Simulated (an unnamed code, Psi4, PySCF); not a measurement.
bromotrifluoromethane (CBrF₃), singlet, at a GFN2-xTB geometry. Base run: B3LYP5/6-311G** (PySCF).

Here is a job for PySCF.
```python
from pyscf import gto, scf, dft

mol = gto.Mole()
mol.atom = '''
    F    -1.25521109   -0.59016274   -1.10733380
    C    -0.81788382    0.01960982   -0.02293889
    F    -1.31527921   -0.58708967    1.03701563
    F    -1.24067541    1.26863000   -0.03657222
    Br    1.12022270   -0.02685878    0.03141848
'''
mol.basis = '6-311g**'
mol.verbose = 4
mol.build()

mf = dft.RKS(mol)
mf.xc = 'b3lyp5'
mf.kernel()
```

The same geometry, method and basis name were run in the unnamed code and Psi4 and PySCF, at each program's defaults and at the settings that a row names. The base is PySCF at its defaults. Differences at the defaults can come from grids, fitting, cores and function types together.

```
code and settings                                                                             ΔE vs base (mEh)  basis functions       E (Eh)  SCF cycles  dipole (D)
--------------------------------------------------------------------------------------------  ----------------  ---------------  -----------  ----------  ----------
PySCF, defaults (exact integrals, its default grid, spherical functions)                                 0.000              116  -2911.60445          10        0.30
Psi4, defaults (density fitting with its default set, its default grid, spherical functions)            -0.038              116  -2911.60449           8        0.30
unnamed code, defaults (factorised integrals, its default grid, spherical functions)                           0.016              116  -2911.60443           -           -
PySCF, density fitting with def2-universal-jkfit                                                        -0.048              116  -2911.60450          10        0.30
PySCF, fine grid                                                                                         0.001              116  -2911.60445          10        0.30
Psi4, exact integrals, spherical functions, fine grid                                                   -0.001              116  -2911.60445          10        0.30
unnamed code, high accuracy                                                                                    0.001              116  -2911.60445           -           -
```
